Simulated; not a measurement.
Fm2+, configuration [Rn] 5f11 6d1 (not the ground configuration). Calculated with a radial shooting solver on a logarithmic mesh with Libxc functionals: Dirac Kohn-Sham, PBEsol, spin-unpolarised, spherical densities, finite nucleus; open shells fill j = l - 1/2 first; Fermi nuclear charge, rms radius 5.89 fm (estimated from 0.836 A^(1/3) + 0.57 fm).

X-ray form factor f0, the Fourier transform of the density (f0(0) = 98):

| sin(theta)/lambda (1/angstrom) | f0 (electrons) |
|---|---|
| 0.05 | 96.991 |
| 0.1 | 94.194 |
| 0.15 | 90.153 |
| 0.2 | 85.463 |
| 0.25 | 80.594 |
| 0.3 | 75.862 |
| 0.4 | 67.393 |
| 0.5 | 60.421 |
| 0.6 | 54.695 |
| 0.8 | 45.831 |
| 1 | 39.259 |
| 1.25 | 32.999 |
| 1.5 | 27.978 |
| 2 | 20.401 |

The run behind this took 0.29 s of wall time on one thread (processor not recorded).
